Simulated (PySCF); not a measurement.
Identify the unknown among the candidates.

All candidates are C5H8O2.

- Rotational structure: rotational constants A, B, C: 8.213, 1.365, 1.188 GHz [GFN2-xTB]
- Dipole: 1.82 D [PBE0/def2-SVPD]
- UV, first state: lowest singlet excitation: 4.86 eV (255 nm, f = 0.000) [TDDFT PBE0/def2-SVPD]
- Polarisability: 69.8 au [PBE0/def2-SVPD]
- Triplet: lowest triplet excitation (Tamm–Dancoff): 3.87 eV [TDA PBE0/def2-SVPD]
- UV, strongest line: among the 8 lowest singlet transitions: S3 at 6.52 eV (190 nm, f = 0.343) [TDDFT PBE0/def2-SVPD]

Electronic properties: PySCF, gas phase, density fitting. Levels stand in brackets. One conformer (not necessarily the lowest) at the GFN2-xTB geometry, without solvent, vibrations or thermal averaging.

Question: Which candidate is it?
A. `C=CC(=O)OCC`
B. `C=CCCC(=O)O`
C. `C=C(C)C(=O)OC`
D. `C=CCC(=O)OC`

Answer: A. It is `C=CC(=O)OCC`. Numbering: `[CH2:1]=[CH:2][C:3](=[O:4])[O:5][CH2:6][CH3:7]`. Its formula, C5H8O2, gives 2 degrees of unsaturation: 0 rings and 2 π bonds in the structure found. S1 is mainly HOMO→LUMO (weight 0.97); the largest Löwdin shares of the orbital it empties are 0.67 on the ester carbonyl oxygen, 0.10 on the ester single-bonded oxygen, 0.09 on the ester carbonyl carbon and 0.08 on the alkene CH carbon, of the orbital it fills 0.30 on the terminal =CH2 carbon, 0.21 on the alkene CH carbon, 0.17 on the ester carbonyl carbon and 0.13 on the ester carbonyl oxygen. The optimised geometry has point group Cs and is an asymmetric top.

The others, at the same levels:
- `C=C(C)C(=O)OC` fails: its computed strongest line among the 8 lowest singlet transitions is S2 at 6.05 eV (205 nm, f = 0.220) (against S3 at 6.52 eV), rotational constant A is 4.787 GHz (against 8.213 GHz) and smallest rotational constant is 1.471 GHz (against 1.188 GHz).
- `C=CCC(=O)OC` fails: its computed lowest singlet excitation is 5.87 eV (211 nm, f = 0.012) (against 4.86 eV), lowest triplet excitation (Tamm–Dancoff) is 4.45 eV (against 3.87 eV) and strongest line among the 8 lowest singlet transitions is S7 at 7.90 eV (157 nm, f = 0.253) (against S3 at 6.52 eV).
- `C=CCCC(=O)O` fails: its computed lowest singlet excitation is 5.85 eV (212 nm, f = 0.001) (against 4.86 eV), lowest triplet excitation (Tamm–Dancoff) is 4.47 eV (against 3.87 eV) and static isotropic polarisability is 67.1 au (against 69.8 au).

Each candidate is one conformer, not necessarily the lowest. The conformers computed, where there is a choice (atom-mapped SMILES and torsion angles):
- `[CH2:1]=[CH:2][C:3](=[O:4])[O:5][CH2:6][CH3:7]`: C1–C2–C3–O4 0°, C2–C3–O5–C6 180°, C3–O5–C6–C7 180°
- `[CH2:1]=[C:2]([CH3:3])[C:4](=[O:5])[O:6][CH3:7]`: C1–C2–C4–O5 4°, C2–C4–O6–C7 179°
- `[CH2:1]=[CH:2][CH2:3][C:4](=[O:5])[O:6][CH3:7]`: C1–C2–C3–C4 -122°, C2–C3–C4–O5 -60°, C3–C4–O6–C7 -179°
- `[CH2:1]=[CH:2][CH2:3][CH2:4][C:5](=[O:6])[OH:7]`: C1–C2–C3–C4 116°, C2–C3–C4–C5 -64°, C3–C4–C5–O6 -77°, H–O7–C5–C4 -177°

Cost: 4 timed runs behind this (TDDFT PBE0/def2-SVPD; inputs of 15 atoms) needed 19 to 27 s of wall time each, on one thread of Intel Xeon 6975P-C (where recorded). Some hosts were shared with other jobs, which can slow a run.
